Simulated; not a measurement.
Program: an electronic-structure code. Geometries: PBE0-D4/def2-TZVP. ΔE: electronic, gas phase. CCSD(T)/CBS is the MP2 limit (def2-TZVPP, def2-QZVPP) plus CCSD(T) − MP2 in def2-TZVPP, frozen cores. This one scheme is used for every species. DFT in def2-TZVPP. B3LYP here is the variant with VWN-RPA as its local correlation; programs differ in this. For Ga outer-core shells are correlated without core-valence functions, which leaves a few kJ/mol of doubt a bond. Scalar relativity is left out up to krypton. One conformer a species, not always the lowest.

Reaction (hydrogenolysis of a Ga–O bond): `O[CH2][Ga]([OH])[OH]` + H₂ → `O[CH2][GaH][OH]` + H₂O

| level | ΔE (kJ/mol) | difference from CCSD(T)/CBS |
| --- | --- | --- |
| LDA (SPW92) | 43.7 | -3.9 |
| PBE-D4 | 45.4 | -2.2 |
| revPBE-D4 | 47.1 | -0.5 |
| BLYP-D4 | 51.5 | 3.9 |
| r2SCAN-D4 | 51.9 | 4.3 |
| CAM-B3LYP-D4 | 47.0 | -0.6 |
| r2SCAN | 51.2 | 3.6 |
| B3LYP | 43.8 | -3.8 |
| BHLYP | 42.1 | -5.5 |
| HF/def2-SVP | 36.6 | -11.0 |
| CCSD(T)/CBS | 47.6 | 0 |

What do rigid-rotor, harmonic-oscillator terms from PBE0-D4/def2-TZVP frequencies (298.15 K, 1 bar) make of the CCSD(T)/CBS value? (Best estimate.)

The program gave: ΔZPE = +11.9 kJ/mol, ΔH = +56.8 kJ/mol, ΔS = 22 J/(mol·K), ΔG = +50.1 kJ/mol. Modes under 50 cm⁻¹ make the entropy rough.

Largest T1 diagnostic among the species: 0.014.

In def2-TZVPP, CCSD(T) changes the Hartree–Fock value by +11.7 kJ/mol (the triples alone add +3.6 kJ/mol) and MP2 changes it by +19.3 kJ/mol. At CCSD(T), def2-SVP lies +5.8 kJ/mol from the extrapolated value and def2-TZVPP +1.8 kJ/mol. Leaving LDA and LC-ωPBE aside and taking each functional with its dispersion term where it has one, the values, not all of them listed here, spread over 12.5 kJ/mol, from B97M-V to r2SCAN-D4.

CCSD(T)/CBS has its own doubt, a few kJ/mol and more with outer-core shells, so smaller differences from it don't rank the levels.

Wall times of runs on species here (2 to 10 atoms): CCSD(T)/def2-QZVPP single point (2 runs), 0.15 to 1.4 s each on 2 threads; CAM-B3LYP-D4/def2-TZVPP single point (4 runs), 0.1 to 3.9 s each on 2 to 4 threads; LC-wPBE/def2-TZVPP single point (2 runs), 1.8 to 2.9 s each on 4 threads; PBE0-D4/def2-TZVP vibrational analysis (4 runs), 0.15 s to 2.7 min each on 2 to 4 threads. The processor was Arm Neoverse V2 (where recorded). Some hosts were shared, and the program was a development build.
